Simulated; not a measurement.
System: AlHBr2, charge 0, singlet. AlHBr2 (SMILES [Br][AlH][Br]).
B3LYP-D3(BJ)/def2-TZVP minimum from the program:
```xyz
4

Al    -0.7119    -0.4135    -0.4537
H     -1.8927    -1.0993    -1.2062
Br    -0.3279     1.7925    -0.6835
Br     0.6464    -1.6075     0.8865
```
Charge 0, spin multiplicity 1.

Quantity: atomisation energy (electronic, to ground-state atoms), in kJ/mol. Open shells are spin-unrestricted; no spin-orbit coupling. Cores are frozen in correlated methods (noble-gas shells, and filled d and f shells in the p block). No relativity. CBS(X,Y): correlation extrapolated as X^-3, Hartree-Fock from the larger set. A bracket is a step between two methods taken in the basis named. Double hybrids freeze cores in their MP2 part. Where a partner has so few electrons that a lower coupled-cluster level is exact, that level stands in. Spin-orbit terms, left out, reach several kcal/mol for Br and I, and more for heavier atoms.

CCSD(T)/CBS(def2-TZVPP,def2-QZVPP) + [CCSDT(Q) - CCSD(T)]/def2-TZVPP gives 1066.4 kJ/mol.

**Question.** What does PBE/def2-TZVPD give here, and how do the other levels compare?

**Answer.** PBE gives 1038.5 kJ/mol, 27.9 kJ/mol below it. Differences of the others: r2SCAN/def2-TZVPD 6.9; PBE0/def2-TZVPD -27.7; B2PLYP/def2-TZVPD -38.8; CCSD(T)/CBS(def2-TZVPP,def2-QZVPP) 0.1 kJ/mol.
